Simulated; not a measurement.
Reactions of CH₆BFOSi (`BC[SiH](O)F`).

Calculated with an electronic-structure code (gas phase, PBE0-D4/def2-TZVP geometries, no zero-point term in ΔE). CCSD(T)/CBS is the MP2 limit (def2-TZVPP, def2-QZVPP) plus CCSD(T) − MP2 in def2-TZVPP, frozen cores. This one scheme is used for every species. DFT in def2-TZVPP. def2 core potentials past Kr. For Ge, I, Ta, Te outer-core shells are correlated without core-valence functions, which leaves a few kJ/mol of doubt a bond. Scalar relativity is left out up to krypton. One conformer a species, not always the lowest. Close contacts that the SMILES don't draw, and that count in the energies: O···B 1.68 Å in `BCO`.

```json
{"reaction": "`BC[SiH](O)F` → `BCO` + `F[SiH]`", "r2SCAN-D4 (eV)": "4.73", "CCSD(T)/CBS(def2) (eV)": "4.59"}
{"reaction": "`BC[SiH](O)F` → `BC` + `O[Si]F`", "r2SCAN-D4 (eV)": "1.80", "CCSD(T)/CBS(def2) (eV)": "1.67"}
{"reaction": "`BC[SiH](O)F` + silanol → `O[SiH2]C[SiH](O)F` + BH₃", "r2SCAN-D4 (eV)": "0.00", "CCSD(T)/CBS(def2) (eV)": "-0.05"}
{"reaction": "`BC[SiH](O)F` + `[SiH3][GeH2][SiH3]` → `[BH2][GeH2][SiH3]` + `O[SiH](F)C[SiH3]`", "r2SCAN-D4 (eV)": "0.50", "CCSD(T)/CBS(def2) (eV)": "0.44"}
{"reaction": "`BC[SiH](O)F` + `[F][Ta]([F])([F])([F])[Cl]` → `BC[SiH](F)Cl` + `[OH][Ta]([F])([F])([F])[F]`", "r2SCAN-D4 (eV)": "0.11", "CCSD(T)/CBS(def2) (eV)": "0.06"}
{"reaction": "`BC[SiH](O)F` → `B[SiH](F)OC`", "r2SCAN-D4 (eV)": "1.68", "CCSD(T)/CBS(def2) (eV)": "1.63"}
{"reaction": "`BC[SiH](O)F` + `CNC[TeH]` → `BNC[TeH]` + `CC[SiH](O)F`", "r2SCAN-D4 (eV)": "-1.62", "CCSD(T)/CBS(def2) (eV)": "-1.61"}
{"reaction": "`BC[SiH](O)F` + HI → `O[SiH](F)I` + `BC`", "r2SCAN-D4 (eV)": "-0.69", "CCSD(T)/CBS(def2) (eV)": "-0.69"}
{"reaction": "`BC[SiH](O)F` + H₂ → `C[SiH](O)F` + BH₃", "r2SCAN-D4 (eV)": "0.13", "CCSD(T)/CBS(def2) (eV)": "0.04"}
{"reaction": "`BC[SiH](O)F` → `FBOC[SiH3]`", "r2SCAN-D4 (eV)": "0.86", "CCSD(T)/CBS(def2) (eV)": "0.93"}
```

Largest T1 diagnostic: 0.018, for `[F][Ta]([F])([F])([F])[Cl]`.

Wall-clock times of runs on species here (2 to 13 atoms): PBE0-D4/def2-TZVPP single point (23 runs), 0.05 to 5.5 s each on 2 to 4 threads, plus one NVIDIA H100 GPU for one of the runs; CCSD(T)/def2-TZVPP single point (23 runs), 0.1 s to 4.8 min each on 2 to 4 threads, plus one NVIDIA H100 GPU for one of the runs. They ran on various AMD EPYC, Arm Neoverse and Intel Xeon processors (where recorded). Some hosts and some GPUs were shared with other jobs. The program was a development build.
